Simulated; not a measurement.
The numbers below are computed, except where a source is named.
The niobium ion Nb3+, 38 electrons, occupied as [Kr] 4d2 (the NIST ground configuration).

Code: a radial shooting solver on a logarithmic mesh with Libxc functionals. Model: scalar-relativistic Kohn-Sham, PBE, spin-polarised, spherical densities, finite nucleus; open shells are filled with parallel spins first (spin-orbit coupling, left out, can overturn this in heavy ions); Fermi nuclear charge, rms radius 4.324 fm.

Energy parts (hartree):
| part | energy |
|---|---|
| total | -3817.92661 |
| kinetic | 3931.07055 |
| electron-nucleus | -9154.91457 |
| Hartree | 1523.74630 |
| exchange-correlation | -117.82889 |

Orbitals (lengths in bohr, moments of r in powers of bohr; r(max) is where P^2 peaks):
orbital  occ.  eigenvalue (hartree)      <r>   r(max)
1s down     1             -692.3317  0.03609  0.02349
1s up       1             -692.3314  0.03609  0.02349
2s up       1             -97.84124   0.1581   0.1332
2s down     1             -97.83269   0.1580   0.1332
2p up       3             -87.48702   0.1377   0.1064
2p down     3             -87.48074   0.1377   0.1064
3s up       1             -17.28358   0.4431   0.3955
3s down     1             -17.27914   0.4432   0.3956
3p up       3             -13.89917   0.4457   0.3893
3p down     3             -13.89418   0.4457   0.3893
3d up       5              -8.36890   0.4329   0.3344
3d down     5              -8.36099   0.4328   0.3346
4s up       1              -3.29045    1.149    1.030
4s down     1              -3.23891    1.144    1.027
4p up       3              -2.40003    1.275    1.118
4p down     3              -2.34212    1.269    1.113
4d up       2              -1.15179    1.708    1.399
4d down     0              -1.08784    1.713    1.390

The highest occupied level is 4d up at -31.342 eV. The spin density at the nucleus is -1.927 e/bohr^3 (1s -0.005, 2s -0.413, 3s 0.253, 4s -1.761). Spin moment in Bohr magnetons: 2. The density falls to 0.001 e/bohr^3 at r = 3.29 bohr.

Time and hardware: the calculation behind this took 0.24 s on one thread (processor not recorded).
